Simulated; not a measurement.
Consider the ligand exchange at the Si–N bond: `B[SiH2]N` + CH₃OH → `B[SiH2]OC` + NH₃.

Program: an electronic-structure code. Geometries: PBE0-D4/def2-TZVP. ΔE: electronic, gas phase. CCSD(T)/CBS adds triple-zeta CCSD(T) − MP2 to the extrapolated MP2 energy (def2 sets, frozen cores). This one scheme is used for every species. DFT in def2-TZVPP. One conformer a species, not always the lowest.

| level | ΔE (kJ/mol) | difference from CCSD(T)/CBS |
| --- | --- | --- |
| revPBE-D4 | -42.5 | 4.0 |
| r2SCANh-D4 | -46.0 | 0.5 |
| B2PLYP | -47.2 | -0.7 |
| r2SCAN | -45.9 | 0.6 |
| CAM-B3LYP | -46.4 | 0.1 |
| CCSD(T)/def2-TZVPP | -47.3 | -0.8 |
| HF/def2-QZVPP | -49.2 | -2.7 |
| MP2/def2-QZVPP | -47.4 | -0.9 |
| SCS-MP2/def2-QZVPP | -47.9 | -1.4 |
| HF/CBS(def2) | -49.3 | -2.8 |
| CCSD(T)/CBS | -46.5 | 0 |

What do rigid-rotor, harmonic-oscillator terms from PBE0-D4/def2-TZVP frequencies (298.15 K, 1 bar) make of the CCSD(T)/CBS value? (Best estimate.)

The calculation gave: ΔZPE = -1.1 kJ/mol, ΔH = -45.7 kJ/mol, ΔS = -11 J/(mol·K), ΔG = -42.5 kJ/mol.

Largest T1 diagnostic among the species: 0.011.

Leaving LDA and LC-ωPBE aside and taking each functional with its dispersion term where it has one, the values, not all of them listed here, spread over 7.4 kJ/mol, from B97M-V to HSE06-D4.

CCSD(T)/CBS has its own doubt, a few kJ/mol and more with outer-core shells, so smaller differences from it don't rank the levels.

Wall-clock times of runs on species here (4 to 11 atoms): revPBE-D4/def2-TZVPP single point (4 runs), 0.56 to 2.2 s each; LC-wPBE/def2-TZVPP single point (3 runs), 0.75 to 2.9 s each; MP2/def2-QZVPP single point (2 runs), 15 to 22 s each; PBE0-D4/def2-TZVP vibrational analysis (4 runs), 7.5 s to 2.2 min each. They ran on 2 threads of various AMD EPYC and Arm Neoverse processors (where recorded). Some hosts were shared, and the program was a development build.
